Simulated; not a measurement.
NP, triplet (typed; the unrestricted solution is spin-contaminated), at a GFN2-xTB geometry (a higher spin typed on purpose: for a closed-shell molecule this is an excited state); HF/def2-TZVP run with an electronic-structure code.

Starting point, a job that works:

The input:
Input:
```yaml
crystal:
  periodic: [false, false, false]
  atoms:
    - {symbol: N, position_ang: [-0.00000000, -0.00000000, -1.04207804]}
    - {symbol: P, position_ang: [0.00000000, 0.00000000, 0.48630309]}
basis:
  gaussian:
    orbitals: def2-TZVP
hamiltonian:
  xc: hf
magnetization: {spin_polarized: true, initial_magnetization: 2}
```

It converges to -395.10284 Eh.

Edit:
```diff
   xc: hf
-magnetization: {spin_polarized: true, initial_magnetization: 2}
```

Question: What happens when this is run?

Answer: The magnetization block was left out for an open shell. The run ends without an error, but with the wrong result: -395.16825 Eh against -395.10284 Eh for the correct input (-41.05 kcal/mol). Signs: <S^2> 0.00 in place of 2.31.

Edit:
```diff
   xc: hf
-magnetization: {spin_polarized: true, initial_magnetization: 2}
+magnetization: {spin_polarized: true, initial_magnetization: 3}
```

Question: What does the program do after this edit?

Answer: initial_magnetization was given the multiplicity, not the unpaired electrons. The program stops before any SCF cycle: `Error: a molecule whose nuclei and cores have a total charge of 22 cannot have a net charge of 0 together with 3 unpaired electrons`.

Edit:
```diff
 crystal:
-  periodic: [false, false, false]
+  periodic: [true, true, true]
   atoms:
```

Question: What happens when this is run?

Answer: periodic was left true beside a Gaussian basis. The program stops before any SCF cycle: `Error: YAML parse error: error: line 2 column 3: crystal: missing field 'lattice' (a structure is typed as 'lattice' and 'atoms', a molecule's as 'atoms' in Å alone, or read from a run's directory, 'checkpoint')`.

Edit:
```diff
   atoms:
-    - {symbol: N, position_ang: [-0.00000000, -0.00000000, -1.04207804]}
+    - {symbol: N, position: [-0.00000000, -0.00000000, -1.04207804]}
```

Question: What happens when this is run?

Answer: position was typed without its unit. The program stops before any SCF cycle: `Error: invalid value for 'crystal.atoms': an atom of a molecule in open space has symbol and position_ang alone`.
